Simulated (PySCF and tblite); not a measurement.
The numbers below are computed, except where a source is named.
C₇H₁₀O, numbered as in [OH:1][C@@H:2]1[CH2:3][C@H:4]2[CH:5]=[CH:6][C@@H:7]1[CH2:8]2.

Geometries GFN2-xTB; weights from B3LYP-D3(BJ)/def2-SVP (IEF-PCM, dichloromethane) energies and GFN2-xTB thermal corrections, with symmetry numbers and mirror pairs. Conformers within 2.5 kcal/mol (GFN2-xTB free energy) were kept, 3 at most. GIAO shieldings: wB97X-D/pcSseg-1 (IEF-PCM, dichloromethane). Shifts are against TMS (¹H), TMS (¹³C) at the same level; of two unlike H on one atom, a is the less shielded. Run with PySCF (density fitting) and tblite.

(1) What shifts does this protocol give at 298.15 K under fast conformational exchange?

(2) How do the conformers differ?

H on N, O and S are left out: they exchange, and hydrogen bonds move them by several ppm. Shifts are unscaled: against experiment ¹³C can be off by 15 ppm or more and ¹H by 0.8 ppm.

Answers

(1) ¹H: 6.66 (H5, 1H), 6.44 (H6, 1H), 4.10 (H2, 1H), 2.72 (H4, 1H), 2.59 (H7, 1H), 1.74 (H8a, 1H), 1.68 (H3a, 1H), 1.54 (H8b, 1H), 1.39 (H3b, 1H) ppm. ¹³C: 152.1 (C5), 144.8 (C6), 77.4 (C2), 54.2 (C7), 50.1 (C8), 44.0 (C4), 40.6 (C3) ppm.

(2) Torsions listed: H1–O1–C2–C3. The 5-ring runs over atoms 2–3–4–8–7. The 5-ring runs over atoms 4–5–6–7–8.
| conformer | shape | weight % |
| --- | --- | --- |
| 1 | 5-ring envelope (ring torsions 36, -58, 58, -37, 0°); 5-ring envelope (ring torsions 0, 33, -50, 50, -34°); 174° | 59.3 |
| 2 | 5-ring envelope (ring torsions 37, -58, 58, -37, 0°); 5-ring envelope (ring torsions 0, 33, -50, 50, -34°); -64° | 23.7 |
| 3 | 5-ring envelope (ring torsions 37, -58, 58, -36, -1°); 5-ring envelope (ring torsions 0, 34, -50, 50, -34°); 60° | 17.0 |

```csv
signal,1,2,3,average
H2,4.15,4.12,3.88,4.10
H3a,1.67,1.63,1.81,1.68
H3b,1.42,1.37,1.27,1.39
H4,2.71,2.75,2.71,2.72
H5,6.67,6.67,6.59,6.66
H6,6.39,6.49,6.52,6.44
H7,2.54,2.71,2.61,2.59
H8a,1.79,1.82,1.46,1.74
H8b,1.53,1.54,1.61,1.54
C2,77.4,77.3,77.8,77.4
C3,40.0,42.0,41.0,40.6
C4,43.9,44.4,43.8,44.0
C5,152.3,152.2,151.3,152.1
C6,144.4,145.2,145.9,144.8
C7,54.9,52.7,53.9,54.2
C8,50.2,50.5,49.4,50.1
```

Timing: the calculation behind this (18 atoms in its input) took 2.8 min of wall time on one thread of Arm Neoverse V1. The host was shared, so the time is rough.
